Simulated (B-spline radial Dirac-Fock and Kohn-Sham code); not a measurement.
Successive ionisation energies of hassium: Dirac-Fock against NIST

The computed values come from a B-spline atomic structure program: Dirac-Fock ΔSCF + Breit + QED. Each value is the difference of the configuration-average energies of two neighbouring ions in their tabulated ground configurations. The model has no electron correlation. NIST's values refer to the lowest levels; many for high charge states are themselves semi-empirical or theoretical. Where a p, d or f shell is open in either ion the computed value averages over both j values and all terms, while the table refers to the lowest levels; that difference holds spin-orbit splitting (largest in heavy or highly charged ions), term energies where several electrons share open shells, and correlation, and it can reach 10 % or more.

```
  ion      configuration  computed (eV)   NIST (eV)            kind  NIST − computed (eV)
   Hs  [Rn] 5f14 6d6 7s2           8.05   7.6 ± 0.5  semi-empirical                 -0.45
  Hs⁺  [Rn] 5f14 6d5 7s2          17.54  18.2 ± 0.5  semi-empirical                 +0.66
 Hs²⁺  [Rn] 5f14 6d5 7s1          26.97  29.3 ± 0.5  semi-empirical                 +2.33
 Hs³⁺  [Rn] 5f14 6d4 7s1          36.05  37.7 ± 0.5  semi-empirical                 +1.65
 Hs⁴⁺      [Rn] 5f14 6d4          48.88  51.2 ± 0.5  semi-empirical                 +2.32
 Hs⁵⁺      [Rn] 5f14 6d3          61.71    64 ± 0.5  semi-empirical                 +2.29
 Hs⁶⁺      [Rn] 5f14 6d2          75.13  78.1 ± 0.5  semi-empirical                 +2.97
 Hs⁷⁺      [Rn] 5f14 6d1          89.09  91.7 ± 0.5  semi-empirical                 +2.61
Hs³⁰⁺     [Xe] 4f14 5d10          995.3     984 ± 4     theoretical                -11.33
```
